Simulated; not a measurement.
CHFOSi, SMILES `O=C[Si]F` (charge 0, multiplicity 3).

Z-matrix (Å, degrees):
```
C
O 1 1.2055
H 1 1.1032 2 124.63
Si 1 1.9218 3 113.62 2 180.00
F 4 1.6029 1 107.89 3 -179.99
```
Charge 0, spin multiplicity 3.

Give the CASSCF energy, the corrected energy and the weight of the reference for frozen-core fic-MRCISD+Q@CASSCF(2e,2o)/cc-pVTZ // PBE0-D3(BJ)/def2-TZVP.


- CASSCF energy: -501.7270 Ha
- corrected energy: -502.4495 Ha
- weight of the reference: 0.876
